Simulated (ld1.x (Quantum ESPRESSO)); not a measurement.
W (Z = 74) PAW: all-electron and pseudo phase curves

```
Element                 : W (Z = 74)
Generator               : ld1.x (Quantum ESPRESSO) 7.5
Type                    : PAW
Functional              : revPBE
Relativity              : fully relativistic
Frozen core             : [Kr] 4d10 4f14
Valence charge          : 14
Reference configuration : 5s2 5p6 5d4.5 6s1.5 6p0
Partial waves           : 5s (bound): rcut 1.55, rcutus 1.75 bohr; 6s (bound): rcut 1.55, rcutus 1.75 bohr; 5p (bound): rcut 2.35, rcutus 2.50 bohr; 6p (bound, empty): rcut 2.35, rcutus 2.50 bohr; 5d (bound): rcut 1.50, rcutus 1.80 bohr; 5d channel at 2.35 Ry: rcut 1.50, rcutus 1.80 bohr
Local potential         : all-electron potential smoothed inside 1.90 bohr (lloc = -1)
Core correction         : Bessel-smoothed model core, default radius (core density twice the valence density)
Augmentation charge     : BESSEL, radius 1.35 bohr
```

Open shells are filled in proportion to 2j + 1 (rel_dist='average').

The phase is arctan(r·u′/u) with u = r·R(r), unwrapped; energies in Ry, scanned from -8 to 5 Ry. A pole is an energy at which the radial function vanishes at the test radius. The pseudo phase is shifted by a multiple of π to meet the all-electron one at the reference energy, and phase errors are pseudo minus all-electron; the curves can meet again beyond the range given. Levels narrower than the energy grid can be missing from the lists of poles.

```tsv
channel	radius (bohr)	reference energy (Ry)	poles, all-electron	poles, pseudo	unbroken range about the reference energy with phases within 0.05 rad	phase error 1 Ry above the reference energy (rad)
s	2.69	-0.39	-5.69, 2.05	-5.69, 2.06	the whole range	+0.000
p1/2	2.69	-0.11	-3.57, 3.26	-3.57, 2.84	below 3.3	-0.021
p3/2	2.69	-0.08	-2.81, 3.86	-2.80, -1.60, 2.81	-1.1 to 0.4	-0.254
d3/2	2.69	-0.31	0.24	0.24	the whole range	+0.000
d5/2	2.69	-0.26	0.35	0.35	the whole range	-0.000
```

The ghost test of this file was not conclusive.

Phases in the d5/2 channel:

| E (Ry) | all-electron | pseudo |
| --- | --- | --- |
| -8.00 | 1.438 | 1.438 |
| -7.52 | 1.434 | 1.434 |
| -7.04 | 1.429 | 1.429 |
| -6.56 | 1.424 | 1.424 |
| -6.08 | 1.418 | 1.418 |
| -5.60 | 1.411 | 1.411 |
| -5.12 | 1.404 | 1.404 |
| -4.64 | 1.395 | 1.395 |
| -4.16 | 1.384 | 1.384 |
| -3.68 | 1.371 | 1.371 |
| -3.20 | 1.355 | 1.355 |
| -2.72 | 1.334 | 1.334 |
| -2.24 | 1.304 | 1.304 |
| -1.76 | 1.258 | 1.258 |
| -1.28 | 1.170 | 1.170 |
| -0.80 | 0.913 | 0.912 |
| -0.32 | -0.663 | -0.663 |
| 0.16 | -1.484 | -1.484 |
| 0.64 | -1.659 | -1.659 |
| 1.12 | -1.761 | -1.761 |
| 1.60 | -1.866 | -1.866 |
| 2.08 | -2.029 | -2.029 |
| 2.56 | -2.394 | -2.394 |
| 3.04 | -3.342 | -3.342 |
| 3.52 | -4.117 | -4.117 |
| 4.00 | -4.394 | -4.394 |
| 4.48 | -4.519 | -4.519 |
| 4.96 | -4.591 | -4.591 |

Timing: the calculation behind this needed 2.9 s on one thread (processor not recorded).
